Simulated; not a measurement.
Energy difference R1 → P1 + P2, each structure at its B3LYP-D3(BJ)/def2-TZVP stationary point, reached from a drawn start (curvature not checked).
R1, H9NOSi2 (SMILES O.[SiH3]N[SiH3]) (charge 0, multiplicity 1):
```xyz
13

Si     1.365    -0.942     0.441
N      0.157    -0.321    -0.651
Si    -1.571    -0.491    -0.489
H      2.659    -0.296     0.133
H      0.922    -0.610     1.813
H      1.534    -2.413     0.349
H      0.477    -0.209    -1.606
H     -2.052    -1.862    -0.790
H     -2.229     0.456    -1.414
H     -1.908    -0.177     0.917
O      0.325     2.612     0.240
H      0.292     1.703    -0.097
H      0.030     2.550     1.154
```
P1: H4OSi (SMILES O[SiH3]), charge 0, multiplicity 1.
P2, H5NSi (SMILES N[SiH3]) (charge 0, multiplicity 1, Z-matrix in Å and degrees):
```
Si
N 1 1.7237
H 2 1.0079 1 120.20
H 2 1.0079 3 110.80 1 147.53
H 1 1.4811 2 107.87 3 -48.00
H 1 1.4811 5 110.61 2 117.76
H 1 1.4892 5 107.33 6 116.78
```

P less R. No zero-point or thermal terms. One arrangement of each flexible species, with no search for the lowest. No counterpoise correction.

Cores are frozen in the correlated methods.

Codes used: the program with Gaussian orbitals. Each number belongs to the level named beside it.

Total energies in hartree:

```tsv
structure	PBE/def2-TZVPPD	PBE0/def2-TZVPPD	CCSD(T)/aug-cc-pV(D+d)Z
R1	-714.023907	-714.093553	-713.196152
P1	-366.956915	-366.989834	-366.528418
P2	-347.072401	-347.109941	-346.666784
```

Problem. Work out the reaction energy at each level in meV (1 hartree = 27211.38625 meV), and say how far PBE/def2-TZVPPD lies from CCSD(T)/aug-cc-pV(D+d)Z.

Solution. 
- PBE/def2-TZVPPD: (-366.956915) + (-347.072401) − (-714.023907) = -0.005409 hartree = -147.2 meV
- PBE0/def2-TZVPPD: (-366.989834) + (-347.109941) − (-714.093553) = -0.006222 hartree = -169.3 meV
- CCSD(T)/aug-cc-pV(D+d)Z: (-366.528418) + (-346.666784) − (-713.196152) = 0.000950 hartree = 25.9 meV
PBE/def2-TZVPPD less CCSD(T)/aug-cc-pV(D+d)Z: -173.1 meV, and the two differ in sign. CCSD(T)/aug-cc-pV(D+d)Z is only the level counted from, and no exact or measured value. Its double-zeta basis is small for correlated energies, and basis-set superposition favours the hydrogen-bonded reactant complex, so the sign of its small reaction energy isn't settled, and part of the difference can come from the basis instead of the functional.
